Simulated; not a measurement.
The numbers below are computed, except where a source is named.
Es LXXVIII, configuration [Ar] 3d4 (the NIST ground configuration). Level of theory: scalar-relativistic Kohn-Sham, SCAN, spin-polarised, spherical densities, finite nucleus; open shells are filled with parallel spins first (spin-orbit coupling, left out, can overturn this in heavy ions); meta-GGA in the generalised Kohn-Sham scheme; Fermi nuclear charge, rms radius 5.85 fm (estimated from 0.836 A^(1/3) + 0.57 fm) (a radial shooting solver on a logarithmic mesh with Libxc functionals).

Normalised radial functions P(r) = r R(r), r in bohr:

r,2p up,3p up,3p down
0.001329,0.0820,0.0467,0.0465
0.00165,0.1149,0.0654,0.0652
0.002048,0.1607,0.0914,0.0911
0.002541,0.2243,0.1275,0.1270
0.003129,0.3082,0.1750,0.1744
0.003883,0.4270,0.2419,0.2411
0.004819,0.5877,0.3321,0.3310
0.005981,0.8024,0.4517,0.4501
0.007423,1.0835,0.6067,0.6046
0.00914,1.4275,0.7933,0.7905
0.01134,1.8667,1.0255,1.0219
0.01408,2.3854,1.2879,1.2833
0.01747,2.9590,1.5549,1.5493
0.02151,3.5158,1.7726,1.7660
0.0267,4.0188,1.8864,1.8789
0.03314,4.3364,1.7906,1.7829
0.04113,4.3559,1.3867,1.3794
0.05063,4.0239,0.6531,0.6474
0.06284,3.3300,-0.4258,-0.4269
0.07799,2.4106,-1.6292,-1.6272
0.0968,1.4776,-2.6248,-2.6193
0.1192,0.7626,-3.0549,-3.0510
0.1479,0.2999,-2.7977,-2.7988
0.1836,0.0866,-1.9983,-2.0042
0.2278,0.0170,-1.0822,-1.0890
0.2805,0.0023,-0.4412,-0.4457
0.3482,0.0002,-0.1185,-0.1203
0.4321,0.0000,-0.0198,-0.0202

2p up: eigenvalue -27932 eV, 0 radial nodes, <r> = 0.0484 bohr, 90 % of the charge inside 0.0792 bohr. 3p up: eigenvalue -11161.2 eV, 1 radial node at r = 0.0580 bohr, <r> = 0.131 bohr, 90 % of the charge inside 0.195 bohr. 3p down: eigenvalue -11116.4 eV, 1 radial node at r = 0.0580 bohr, <r> = 0.131 bohr, 90 % of the charge inside 0.195 bohr.

Empty levels of this run are not shown, since the potential may be unsettled where no density lies.

The run behind this took 0.18 s on one thread (processor not recorded).
